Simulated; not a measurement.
A set of 12 reactions (ligand exchange), with CCSD(T)/CBS values in kJ/mol:

```json
{"reaction": "`O[SiH2]OCS` + `C[SiH2]N` → `C[SiH2]N[SiH2]O` + `OCS`", "ΔE": "44.6"}
{"reaction": "`O[CH2][SnH3]` + CH₃SH → `C[S][SnH3]` + CH₃OH", "ΔE": "-92.0"}
{"reaction": "`FC([SiH3])O[SiH3]` + `C1[SiH2][AsH]1` → `[SiH3][As]1C[SiH2]1` + `FCO[SiH3]`", "ΔE": "-72.1"}
{"reaction": "`C[N]([GeH3])[SiH](O)F` + `[NH2][GeH2][OH]` → `[OH][GeH2][NH][SiH](O)F` + `C[NH][GeH3]`", "ΔE": "-14.0"}
{"reaction": "`ClBCCl` + `CCNC` → `CCN(C)BCl` + `CCl`", "ΔE": "-149.9"}
{"reaction": "`C[Si](F)([SiH3])S` + `C=C=C(N)F` → `C=C=C(F)N[SiH3]` + `C[SiH](F)S`", "ΔE": "-53.9"}
{"reaction": "`[SiH3][GeH]([Cl])[BH]Cl` + `[SiH3][SeH]` → `[SiH3][Se]BCl` + `[SiH3][GeH2][Cl]`", "ΔE": "-76.7"}
{"reaction": "`C[Si@H]1N[C@@H]1[GaH2]` + `F[SiH2]N[SiH3]` → `F[SiH2][N]([SiH3])[GaH2]` + `C[SiH]1CN1`", "ΔE": "-60.4"}
{"reaction": "`CO[Si](C)(F)[GeH3]` + HBr → `[GeH3][Br]` + `CO[SiH](C)F`", "ΔE": "-70.0"}
{"reaction": "`C[NH][GeH3]` + `NCS` → `NC[S][GeH3]` + CH₃NH₂", "ΔE": "-56.8"}
{"reaction": "`[F][Sc]([F])[O][SiH3]` + `O[Si](O)(O)F` → `O[Si](O)(F)O[SiH3]` + `[OH][Sc]([F])[F]`", "ΔE": "6.6"}
{"reaction": "`O[SiH](F)S` + `CN[SiH2]O` → `CN([SiH2]O)[SiH](O)F` + H₂S", "ΔE": "-15.8"}
```

Gas-phase electronic energies from the program, PBE0-D4/def2-TZVP geometries. CCSD(T)/CBS is the MP2 limit (def2-TZVPP, def2-QZVPP) plus CCSD(T) − MP2 in def2-TZVPP, frozen cores. This one scheme is used for every species. DFT in def2-TZVPP. B3LYP here is the variant with VWN-RPA as its local correlation; programs differ in this. def2 core potentials past Kr. For As, Br, Ga, Ge, Sc, Se, Sn outer-core shells are correlated without core-valence functions, which leaves a few kJ/mol of doubt a bond. Scalar relativity is left out up to krypton. One conformer a species, not always the lowest.

(1) Give the mean, mean absolute and largest difference (level minus CCSD(T)/CBS, kJ/mol) for: PBE-D4, PBE0-D4, B3LYP-D4, ωB97X-V, B2PLYP, r2SCAN, B3LYP, HF/def2-TZVPP, MP2/def2-TZVPP, CCSD/def2-TZVPP, HF/def2-QZVPP, MP2/def2-QZVPP, MP2/CBS(def2), CCSD/CBS(def2). (An estimate is asked.)

The largest T1 diagnostic in the set is 0.017, for `[OH][Sc]([F])[F]` (customary mark 0.02).

CCSD(T)/CBS is a level of theory with its own doubt, and the functionals carry their triple-zeta basis error, so these figures describe this set and don't rank the functionals.

## Answers

(1) The program gave:
```json
{"level": "PBE-D4", "mean": "4.7", "mean absolute": "6.2", "largest": "23.3"}
{"level": "PBE0-D4", "mean": "1.7", "mean absolute": "4.1", "largest": "16.7"}
{"level": "B3LYP-D4", "mean": "0.7", "mean absolute": "2.3", "largest": "6.0"}
{"level": "ωB97X-V", "mean": "0.9", "mean absolute": "2.6", "largest": "6.4"}
{"level": "B2PLYP", "mean": "0.3", "mean absolute": "2.9", "largest": "-8.6"}
{"level": "r2SCAN", "mean": "1.7", "mean absolute": "3.4", "largest": "9.2"}
{"level": "B3LYP", "mean": "2.8", "mean absolute": "4.9", "largest": "12.3"}
{"level": "HF/def2-TZVPP", "mean": "-3.4", "mean absolute": "8.0", "largest": "-35.2"}
{"level": "MP2/def2-TZVPP", "mean": "-3.1", "mean absolute": "3.6", "largest": "-8.8"}
{"level": "CCSD/def2-TZVPP", "mean": "-0.2", "mean absolute": "2.4", "largest": "4.6"}
{"level": "HF/def2-QZVPP", "mean": "-3.7", "mean absolute": "8.3", "largest": "-35.9"}
{"level": "MP2/def2-QZVPP", "mean": "-3.2", "mean absolute": "3.6", "largest": "-9.1"}
{"level": "MP2/CBS(def2)", "mean": "-3.1", "mean absolute": "3.9", "largest": "-8.4"}
{"level": "CCSD/CBS(def2)", "mean": "-0.1", "mean absolute": "1.3", "largest": "-3.7"}
```

Wall-clock times of runs on species here (2 to 15 atoms): PBE-D4/def2-TZVPP single point (47 runs), 0.2 to 20 s each on 2 to 4 threads, plus one NVIDIA H100 GPU for 9 of the runs; B3LYP-D4/def2-TZVPP single point (47 runs), 0.25 to 23 s each on 2 to 4 threads, plus one NVIDIA H100 GPU for 9 of the runs; wB97X-V/def2-TZVPP single point (47 runs), 0.45 to 21 s each on 2 to 4 threads, plus one NVIDIA H100 GPU for 9 of the runs; MP2/def2-QZVPP single point (41 runs), 3.9 to 43 s each on 2 to 4 threads, plus one NVIDIA H100 GPU for 9 of the runs; PBE0-D4/def2-TZVP relaxation (47 runs), 0.6 s to 3.8 min each on 2 to 4 threads, plus one NVIDIA H100 GPU for 10 of the runs; PBE0-D4/def2-TZVP vibrational analysis (34 runs), 2.9 s to 4.8 min each on 2 to 4 threads, plus one NVIDIA H100 GPU for 2 of the runs. They ran on various AMD EPYC, Arm Neoverse and Intel Xeon processors (where recorded). Some hosts and some GPUs were shared, so the times are rough. The program was a development build.
